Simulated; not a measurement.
Reactions of CH9NSi3 (`[SiH3]C1[SiH2]N[SiH2]1`).

Program: an electronic-structure code. Geometries: PBE0-D4/def2-TZVP. ΔE: electronic, gas phase. CCSD(T)/CBS is the MP2 limit (def2-TZVPP, def2-QZVPP) plus CCSD(T) − MP2 in def2-TZVPP, frozen cores. This one scheme is used for every species, atoms too. DFT in def2-TZVPP. No spin–orbit coupling; open shells (•) take unrestricted orbitals. Spin–orbit coupling would lower the free atoms: a little for C, Si. Elements past krypton have def2 core potentials. For As, Br, Cd, Sn outer-core shells are correlated without core-valence functions, so the limit isn't a true one: a few kJ/mol of doubt a bond, and 10 to 20 or more in all where bonds break to atoms. Scalar relativity is left out up to krypton. Each species was taken in one conformer, which may not be the lowest.

```tsv
reaction	PBE0-D4 (eV)
`[SiH3]C1[SiH2]N[SiH2]1` → `N[Si@@H]1[SiH2][C@H]1[SiH3]`	1.49
`[SiH3]C1[SiH2]N[SiH2]1` + `C1[SiH2][AsH]1` → `[SiH3][As]1C[SiH2]1` + `C1[SiH2]N[SiH2]1`	-0.27
`[SiH3]C1[SiH2]N[SiH2]1` + `SS` → `[SiH3]SS` + `C1[SiH2]N[SiH2]1`	-0.40
`[SiH3]C1[SiH2]N[SiH2]1` + `[OH][Cd][OH]` → `[OH][Cd][O][SiH3]` + `C1[SiH2]N[SiH2]1`	-0.83
`[SiH3]C1[SiH2]N[SiH2]1` + H₂ → `C1[SiH2]N[SiH2]1` + SiH₄	-0.02
`[SiH3]C1[SiH2]N[SiH2]1` → `C1[SiH2]N[SiH2]1` + `[SiH2]`	2.76
`[SiH3]C1[SiH2]N[SiH2]1` → `N[SiH]1C[SiH2][SiH2]1`	0.55
`[SiH3]C1[SiH2]N[SiH2]1` + `C=CBr` → `[SiH3]/C=C/Br` + `C1[SiH2]N[SiH2]1`	0.13
`[SiH3]C1[SiH2]N[SiH2]1` → C• + 9 H• + N• + 3 Si•	48.73
`[SiH3]C1[SiH2]N[SiH2]1` + `C[O][SnH]([OH])[Cl]` → `C[O][SnH]([Cl])[O][SiH3]` + `C1[SiH2]N[SiH2]1`	-0.80
```

**Question.** Give the CCSD(T)/CBS values in the same order. (Estimate.)

**Answer.** The program gave: 1.63, -0.23, -0.39, -0.89, 0.00, 2.65, 0.80, 0.15, 49.14, -0.91 eV.

Largest T1 diagnostic: 0.017, for `[OH][Cd][OH]`.

Wall times of runs on species here (2 to 14 atoms): PBE0-D4/def2-TZVPP single point (17 runs), 0.05 to 8 s each on 2 to 4 threads, plus one NVIDIA H100 GPU for one of the runs; PBE0-D4/def2-TZVP vibrational analysis (11 runs), 0.15 s to 3.6 min each on 2 to 4 threads. They ran on various AMD EPYC, Arm Neoverse and Intel Xeon processors (where recorded). Some hosts and some GPUs were shared, and the program was a development build.
